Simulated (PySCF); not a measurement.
Input for PySCF:
```python
from pyscf import gto, scf, mp

mol = gto.M(
    atom='''
B    -0.851037    0.060965   -0.059266
N     0.704006   -0.076802    0.021988
H    -1.310669   -0.658179   -0.862416
H    -1.210109    1.215258   -0.097623
H    -1.371797    0.056648    1.032333
H     0.958971   -1.043415    0.247455
H     1.138764    0.537814    0.714400
H     1.121981    0.124665   -0.891736
''',
    basis='def2-svp',
    charge=1,
    spin=5,
    verbose=5,
)

mf = scf.UHF(mol)
mf.kernel()

pt = mp.MP2(mf)
pt.kernel()
print('E(MP2) = %.10f' % pt.e_tot)
```

Question: What nuclear repulsion energy does MP2/def2-SVP (PySCF) give?

Answer: 41.3730 Eh

Question: What total energy does MP2/def2-SVP give?

Answer: -81.6219 Eh

Question: Give the MP2 correlation energy at the level MP2/def2-SVP.

Answer: -0.2618 Eh

Question: What number of basis functions does MP2/def2-SVP give?

Answer: 58

Question: What is the computed SCF-reference HOMO energy (MP2/def2-SVP)?

Answer: -7.28 eV

The input sets a sextet (five unpaired electrons) of the ammonia borane cation at a fixed geometry. This is a highly excited spin state: the cation's ground state is a doublet. The HOMO is that of the majority spin. The SCF solution isn't shown to be the lowest sextet either.
